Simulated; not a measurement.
Isolated molecules relaxed with PBE0-D4/def2-TZVP; ΔE leaves out vibrations. CCSD(T)/CBS adds triple-zeta CCSD(T) − MP2 to the extrapolated MP2 energy (def2 sets, frozen cores). This one scheme is used for every species. DFT in def2-TZVPP. B3LYP here is the variant with VWN-RPA as its local correlation; programs differ in this. Each species was taken in one conformer, which may not be the lowest.

`C=C[SiH2]O[SiH](F)F` + `F[SiH2]Cl` → `F[SiH](F)Cl` + `C=C[SiH2]O[SiH2]F`  (redistribution)

| level | ΔE (kcal/mol) |
| --- | --- |
| B3LYP | 2.8 |
| HF/CBS(def2) | 3.3 |

Task: What does CCSD(T)/CBS give? (Estimate.)

Result: the program gave: +3.1 kcal/mol. The listed levels differ from it by -0.3, 0.2 kcal/mol.

Largest T1 diagnostic among the species: 0.012.

CCSD(T)/CBS has its own doubt, a few kJ/mol and more with outer-core shells, so smaller differences from it don't rank the levels.

Wall-clock times of runs on species here: PBE0-D4/def2-TZVP vibrational analysis (3 runs), 21 to 79 s each. They ran on 2 to 3 threads of AMD EPYC 7R13 (where recorded), plus one NVIDIA H100 GPU for one of the runs. Some shared hosts and GPUs; development build.
